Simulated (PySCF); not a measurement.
Isomers of C9H8NP, mass 161.039 u with the commonest isotopes. Computed with PBE0/pcSseg-1 in PySCF (dipole) on a GFN2-xTB geometry, gas phase. One conformer each, none proved a minimum here; rigid rotors.

Question: Order these by rotational constant C, smallest first.
A. `[CH:1]#[C:2][P:3]([CH:4]=[CH2:5])[c:6]1[cH:7][cH:8][cH:9][n:10][cH:11]1` with C2–P3–C4–C5 -134°, C2–P3–C6–C7 6°
B. `[CH:1]#[C:2][c:3]1[cH:4][n:5][c:6]([CH:7]2[CH2:8][CH2:9]2)[cH:10][p:11]1` with N5–C6–C7–C8 35°
C. `[CH2:1]=[CH:2][c:3]1[cH:4][cH:5][c:6]([C:7]#[N:8])[c:9]([CH3:10])[p:11]1` with C1–C2–C3–C4 1°

Answer: B (476.2 MHz), C (490.1 MHz), A (604.1 MHz).

Question: Order these by rotational constant B, smallest first.
A. `[CH2:1]=[CH:2][c:3]1[cH:4][cH:5][c:6]([C:7]#[N:8])[c:9]([CH3:10])[p:11]1` with C1–C2–C3–C4 1°
B. `[CH:1]#[C:2][c:3]1[cH:4][n:5][c:6]([CH:7]2[CH2:8][CH2:9]2)[cH:10][p:11]1` with N5–C6–C7–C8 35°
C. `[CH:1]#[C:2][P:3]([CH:4]=[CH2:5])[c:6]1[cH:7][cH:8][cH:9][n:10][cH:11]1` with C2–P3–C4–C5 -134°, C2–P3–C6–C7 6°

Answer: B (558.0 MHz), A (633.6 MHz), C (758.0 MHz).

Question: Order these by out-of-plane moment Σ m c² = (Ia + Ib − Ic)/2, largest first.
A. `[CH2:1]=[CH:2][c:3]1[cH:4][cH:5][c:6]([C:7]#[N:8])[c:9]([CH3:10])[p:11]1` with C1–C2–C3–C4 1°
B. `[CH:1]#[C:2][P:3]([CH:4]=[CH2:5])[c:6]1[cH:7][cH:8][cH:9][n:10][cH:11]1` with C2–P3–C4–C5 -134°, C2–P3–C6–C7 6°
C. `[CH:1]#[C:2][c:3]1[cH:4][n:5][c:6]([CH:7]2[CH2:8][CH2:9]2)[cH:10][p:11]1` with N5–C6–C7–C8 35°

Answer: B (74.21 u·Å²), C (19.66 u·Å²), A (1.57 u·Å²).

```json
{"SMILES": "C=Cc1ccc(C#N)c(C)p1", "point group": "near Cs", "Ia (u·Å²)": "236.68", "Ib (u·Å²)": "797.61", "Ic (u·Å²)": "1031.15", "κ": "-0.83", "μa (D)": "3.66", "μb (D)": "0.05", "μc (D)": "0.00"}
{"SMILES": "C#Cc1cnc(C2CC2)cp1", "point group": "near Cs", "Ia (u·Å²)": "194.83", "Ib (u·Å²)": "905.70", "Ic (u·Å²)": "1061.21", "κ": "-0.92", "μa (D)": "0.92", "μb (D)": "0.51", "μc (D)": "0.03"}
{"SMILES": "C#CP(C=C)c1cccnc1", "point group": "C1", "Ia (u·Å²)": "318.33", "Ib (u·Å²)": "666.70", "Ic (u·Å²)": "836.61", "κ": "-0.69", "μa (D)": "0.95", "μb (D)": "1.46", "μc (D)": "2.02"}
```

Run times: 3 timed runs behind this (PBE0/pcSseg-1 NMR shielding; inputs of 19 atoms) needed 50 s to 2.1 min of wall time each, on one thread of Arm Neoverse V1 (where recorded). Some hosts were shared, so the times are rough.
